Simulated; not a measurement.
```yaml
crystal:
  periodic: [false, false, false]
  atoms:
    - {symbol: Ga, position_ang: [-0.000272, 0.000534, -0.008898]}
    - {symbol: C, position_ang: [1.971665, -0.023314, -0.015360]}
    - {symbol: H, position_ang: [2.399266, -1.036394, -0.062429]}
    - {symbol: H, position_ang: [2.356395, 0.469663, 0.894391]}
    - {symbol: H, position_ang: [2.360203, 0.558221, -0.868837]}
    - {symbol: C, position_ang: [-0.966984, 1.719523, -0.005724]}
    - {symbol: H, position_ang: [-1.567584, 1.810931, 0.916085]}
    - {symbol: H, position_ang: [-1.682278, 1.760844, -0.844889]}
    - {symbol: H, position_ang: [-0.304591, 2.596053, -0.070584]}
    - {symbol: C, position_ang: [-1.004913, -1.696286, 0.011087]}
    - {symbol: H, position_ang: [-2.096642, -1.560588, -0.019500]}
    - {symbol: H, position_ang: [-0.755119, -2.271961, 0.919286]}
    - {symbol: H, position_ang: [-0.709156, -2.327218, -0.844629]}
basis:
  gaussian: {orbitals: 6-31G, nuclear_model: gaussian}
total_charge: 1
magnetization: {spin_polarized: true, initial_magnetization: 1}
hamiltonian: {xc: {name: PBE0}}
output: {forces: true}
```

```sh
$ dft run in.yaml --threads 4 --pin off --events-out ev --progress --plain --max-ram 3916MiB
```

It prints (some lines left out):

```
Functional definition: PBE0
919 factors; integrals over basis functions are off by at most 2.7e-4 eV
mean field evaluation 1: about -55592.9110 eV, gradient 5.3e1 eV
mean field evaluation 2: about -55591.3668 eV, gradient 5.3e1 eV
mean field evaluation 4: about -55605.8356 eV, gradient 2.0e0 eV
mean field evaluation 8: about -55606.0032 eV, gradient 1.9e-1 eV
mean field evaluation 16: about -55606.0035 eV, gradient 6.1e-3 eV
mean field evaluation 32: about -55605.7003 eV, gradient 6.2e0 eV
mean field evaluation 64: about -55605.9296 eV, gradient 3.1e0 eV
mean field -55606.00351897 eV, -2043.4829382193 hartree, gradient 3.0e-7 eV, S^2 0.755796; 3 other end points of the search recorded, 0 dependent functions left out
reference -55606.00354953 eV, -2043.4829393424 hartree; 29, 28 occupied and 45, 46 virtual orbitals, 919 factors
Total energy: -55606.00354953 eV, -2043.4829393424 hartree
Atom 0 at    -0.000272     0.000534    -0.008898 Å, force     1.504961     2.502665    -0.051146 eV/Å
Atom 1 at     1.971665    -0.023314    -0.015360 Å, force     0.739114    -0.920742     0.049955 eV/Å
Atom 2 at     2.399266    -1.036394    -0.062429 Å, force     0.013465     0.298489     0.007517 eV/Å
Atom 3 at     2.356395     0.469663     0.894391 Å, force    -0.453758    -0.154840     0.108498 eV/Å
Atom 4 at     2.360203     0.558221    -0.868837 Å, force    -0.493356    -0.137314    -0.149602 eV/Å
Atom 5 at    -0.966984     1.719523    -0.005724 Å, force    -1.576026    -0.104205     0.067661 eV/Å
Atom 6 at    -1.567584     1.810931     0.916085 Å, force     0.136037    -0.054057    -0.176589 eV/Å
Atom 7 at    -1.682278     1.760844    -0.844889 Å, force     0.167804    -0.003552     0.166349 eV/Å
Atom 8 at    -0.304591     2.596053    -0.070584 Å, force     0.479181    -0.485845    -0.036804 eV/Å
Atom 9 at    -1.004913    -1.696286     0.011087 Å, force    -1.577577    -3.067028     0.059335 eV/Å
Atom 10 at    -2.096642    -1.560588    -0.019500 Å, force     0.311705     0.769836    -0.021641 eV/Å
Atom 11 at    -0.755119    -2.271961     0.919286 Å, force     0.374325     0.679226     0.097825 eV/Å
Atom 12 at    -0.709156    -2.327218    -0.844629 Å, force     0.374124     0.677367    -0.121360 eV/Å
Dipole moment:    -0.179039    -0.327393     0.009782 e Å
```

It took 10 s on 4 threads of Arm Neoverse V2 on a shared host.

The 6-31G sets use Cartesian d functions.

The dipole of an ion depends on the origin.
